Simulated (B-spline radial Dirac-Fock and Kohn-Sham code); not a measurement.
## Photoemission from Lr at Ag Lα (2984.4 eV), detector at θ = 90°, φ = 0°

System: the free lawrencium atom, configuration 1s2 2s2 2p6 3s2 3p6 3d10 4s2 4p6 4d10 4f14 5s2 5p6 5d10 5f14 6s2 6p6 7s2 7p1. These are calculated numbers from a radial finite-basis atomic code; the model is Dirac-Hartree-Slater photoionisation with a Latter tail; cross sections with all multipoles, angular parameters from the dipole term and its interference with E2. Thresholds are orbital energies of the model. For linearly polarised light dσ/dΩ = σ/(4π) [1 + β P₂(cos θ) + (δ + γ cos²θ) sin θ cos φ], with θ from the polarisation vector and φ the angle between the beam and the projection of the electron momentum on the plane normal to the polarisation. The dipole factor is 1 + βP₂ and the non-dipole term is the rest of the bracket. Open shells are filled statistically over j.

| subshell | threshold (eV) | σ (kb) | β | γ | δ | dipole factor | non-dipole term | dσ/dΩ (kb/sr) |
| --- | --- | --- | --- | --- | --- | --- | --- | --- |
| 4s | 2155.6 | 11.3 | 1.21 | 1.16 | 0.010 | 0.393 | +0.010 | 0.363 |
| 4p1/2 | 1957.1 | 10.9 | 1.02 | 1.02 | 0.052 | 0.491 | +0.052 | 0.472 |
| 4p3/2 | 1504.0 | 48.9 | 1.13 | 0.40 | 0.017 | 0.436 | +0.017 | 1.77 |
| 4d3/2 | 1188.5 | 68.0 | 0.97 | -0.01 | 0.010 | 0.513 | +0.010 | 2.83 |
| 4d5/2 | 1109.0 | 97.3 | 1.24 | -0.05 | 0.010 | 0.380 | +0.010 | 3.02 |
| 4f5/2 | 691.9 | 76.7 | 1.05 | 0.22 | 0.096 | 0.473 | +0.096 | 3.48 |
| 4f7/2 | 669.3 | 95.2 | 1.05 | 0.25 | 0.098 | 0.474 | +0.098 | 4.33 |
| 5s | 511.3 | 4.19 | 1.41 | 0.84 | -0.001 | 0.295 | -0.001 | 0.0978 |
| 5p1/2 | 426.6 | 4.17 | 1.50 | 0.66 | -0.026 | 0.249 | -0.026 | 0.0741 |
| 5p3/2 | 305.5 | 14.1 | 1.40 | 0.21 | -0.010 | 0.302 | -0.010 | 0.328 |
| 5d3/2 | 180.6 | 15.1 | 1.23 | -0.04 | 0.010 | 0.384 | +0.010 | 0.474 |
| 5d5/2 | 162.7 | 21.0 | 1.41 | -0.04 | 0.010 | 0.295 | +0.010 | 0.510 |
| 5f5/2 | 22.64 | 9.09 | 1.14 | 0.31 | 0.090 | 0.429 | +0.090 | 0.376 |
| 5f7/2 | 19.74 | 11.0 | 1.13 | 0.34 | 0.091 | 0.437 | +0.091 | 0.462 |
| 6s | 78.62 | 0.923 | 1.44 | 0.76 | -0.002 | 0.278 | -0.002 | 0.0203 |
| 6p1/2 | 52.18 | 0.788 | 1.56 | 0.56 | -0.028 | 0.219 | -0.028 | 0.0120 |
| 6p3/2 | 32.44 | 2.15 | 1.44 | 0.17 | -0.011 | 0.282 | -0.011 | 0.0462 |
| 7s | 8.00 | 0.0960 | 1.45 | 0.74 | -0.002 | 0.276 | -0.002 | 0.00209 |
| 7p1/2 | 4.03 | 0.00764 | 1.57 | 0.55 | -0.028 | 0.215 | -0.028 | 0.000114 |
| 7p3/2 | 3.03 | 0.0155 | 1.44 | 0.17 | -0.011 | 0.280 | -0.011 | 0.000331 |
